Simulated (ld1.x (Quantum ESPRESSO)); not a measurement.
# Ni ultrasoft: all-electron and pseudo phase curves

```json
{
 "Element": "nickel (Ni)",
 "Generator": "ld1.x (Quantum ESPRESSO) 7.5",
 "Type": "ultrasoft",
 "Functional": "PBE",
 "Relativity": "fully relativistic",
 "Frozen core": "[Ne]",
 "Valence charge": "18",
 "Reference configuration": "3s2 3p6 3d8 4s2 4p0",
 "Partial waves": "3s (bound): rcut 1.10, rcutus 1.50 bohr; 4s (bound): rcut 1.10, rcutus 1.50 bohr; 3p (bound): rcut 1.15, rcutus 1.45 bohr; 4p (bound, empty): rcut 1.15, rcutus 1.45 bohr; 3d (bound): rcut 1.50, rcutus 1.70 bohr; 3d channel at 0.1 Ry: rcut 1.50, rcutus 1.70 bohr",
 "Local potential": "all-electron potential smoothed inside 1.60 bohr (lloc = -1)",
 "Core correction": "none",
 "Augmentation charge": "PSQ, inside the norm-conserving radii"
}
```

Open shells are filled in proportion to 2j + 1 (rel_dist='average').

The phase is arctan(r·u′/u) with u = r·R(r), unwrapped; energies in Ry, scanned from -10 to 5 Ry. A pole is an energy at which the radial function vanishes at the test radius. The pseudo phase is shifted by a multiple of π to meet the all-electron one at the reference energy, and phase errors are pseudo minus all-electron; the curves can meet again beyond the range given. Levels narrower than the energy grid can be missing from the lists of poles.

```json
{"channel": "s", "radius (bohr)": "1.84", "reference energy (Ry)": "-0.41", "poles, all-electron": "-8.09", "poles, pseudo": "-8.09, 4.82", "unbroken range about the reference energy with phases within 0.05 rad": "the whole range", "phase error 1 Ry above the reference energy (rad)": "-0.008"}
{"channel": "p1/2", "radius (bohr)": "1.84", "reference energy (Ry)": "-0.09", "poles, all-electron": "-5.22", "poles, pseudo": "-5.22", "unbroken range about the reference energy with phases within 0.05 rad": "the whole range", "phase error 1 Ry above the reference energy (rad)": "-0.001"}
{"channel": "p3/2", "radius (bohr)": "1.84", "reference energy (Ry)": "-0.09", "poles, all-electron": "-5.05", "poles, pseudo": "-5.05", "unbroken range about the reference energy with phases within 0.05 rad": "the whole range", "phase error 1 Ry above the reference energy (rad)": "-0.001"}
{"channel": "d3/2", "radius (bohr)": "1.84", "reference energy (Ry)": "-0.66", "poles, all-electron": "-0.22", "poles, pseudo": "-0.22", "unbroken range about the reference energy with phases within 0.05 rad": "below 3.7", "phase error 1 Ry above the reference energy (rad)": "+0.000"}
{"channel": "d5/2", "radius (bohr)": "1.84", "reference energy (Ry)": "-0.65", "poles, all-electron": "-0.20", "poles, pseudo": "-0.20", "unbroken range about the reference energy with phases within 0.05 rad": "below 3.7", "phase error 1 Ry above the reference energy (rad)": "+0.000"}
```

Phases in the s channel:

| E (Ry) | all-electron | pseudo |
| --- | --- | --- |
| -10.00 | 1.372 | 1.372 |
| -9.52 | 1.361 | 1.360 |
| -9.04 | 1.342 | 1.341 |
| -8.56 | 1.285 | 1.284 |
| -8.08 | -1.583 | -1.583 |
| -7.60 | -1.738 | -1.739 |
| -7.12 | -1.766 | -1.767 |
| -6.64 | -1.784 | -1.785 |
| -6.16 | -1.798 | -1.800 |
| -5.68 | -1.813 | -1.814 |
| -5.20 | -1.829 | -1.830 |
| -4.72 | -1.846 | -1.848 |
| -4.24 | -1.867 | -1.868 |
| -3.76 | -1.891 | -1.892 |
| -3.28 | -1.920 | -1.922 |
| -2.80 | -1.957 | -1.959 |
| -2.32 | -2.005 | -2.007 |
| -1.84 | -2.071 | -2.072 |
| -1.36 | -2.165 | -2.166 |
| -0.88 | -2.310 | -2.311 |
| -0.40 | -2.548 | -2.548 |
| 0.08 | -2.940 | -2.942 |
| 0.56 | -3.459 | -3.467 |
| 1.04 | -3.898 | -3.911 |
| 1.52 | -4.172 | -4.189 |
| 2.00 | -4.338 | -4.356 |
| 2.48 | -4.444 | -4.464 |
| 2.96 | -4.518 | -4.540 |
| 3.44 | -4.572 | -4.597 |
| 3.92 | -4.613 | -4.643 |
| 4.40 | -4.647 | -4.682 |
| 4.88 | -4.675 | -4.716 |

The run behind this took 8.3 s on one thread (processor not recorded).
